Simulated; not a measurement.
Polarisabilities and homonuclear dispersion coefficients (atomic units). Calculated with a radial shooting solver on a logarithmic mesh with Libxc functionals: scalar-relativistic Kohn-Sham, LDA (Slater exchange, Perdew-Wang correlation), spin-polarised, spherical densities, finite nucleus; open shells are filled with parallel spins first (spin-orbit coupling, left out, can overturn this in heavy ions); Fermi nuclear charge, rms radius of each element as measured or else 0.836 A^(1/3) + 0.57 fm. Response by self-consistent Sternheimer equations with the Hartree and adiabatic LDA kernel, the relativistic mass of each level held fixed and spin-orbit coupling left out. For heavy and open-shell atoms this level of theory can miss by tens of per cent. "Uncoupled" leaves out the induced potential. Quadrupole and octupole values are given only where no p, d or f shell is open.

| species | configuration | alpha1 (bohr^3) | alpha1, uncoupled | alpha2 (bohr^5) | alpha3 (bohr^7) | C6 | C8 | recommended alpha1 |
|---|---|---|---|---|---|---|---|---|
| Sg | [Rn] 5f14 6d4 7s2 | 61.48 | 127.5 | - | - | 793.7 | - | 40 +/- 4 |
| As3+ | [Ar] 3d10 4s2 | 6.522 | 11.14 | 14.04 | 56.65 | 20.29 | 274.2 | - |
| Kr2+ | [Ar] 3d10 4s2 4p4 | 7.424 | 11.69 | - | - | 36.71 | - | - |
| Mn3+ | [Ar] 3d4 | 2.082 | 2.619 | - | - | 5.211 | - | - |
| Db+ | [Rn] 5f14 6d2 7s2 | 39.38 | 73.33 | - | - | 420.8 | - | - |
| Ir | [Xe] 4f14 5d7 6s2 | 45.32 | 93.24 | - | - | 491.2 | - | 54 +/- 7 |
| Ba | [Xe] 6s2 | 238.6 | 445.8 | 8224 | 206400 | 4453 | 681000 | 272 +/- 10 |

Recommended values: Schwerdtfeger and Nagle, table of static dipole polarisabilities (2023 update), measured or computed.

Time and hardware: 7 timed runs behind this took 0.92 to 9.6 s of wall time each (median 2.2 s), on one thread (processor not recorded).
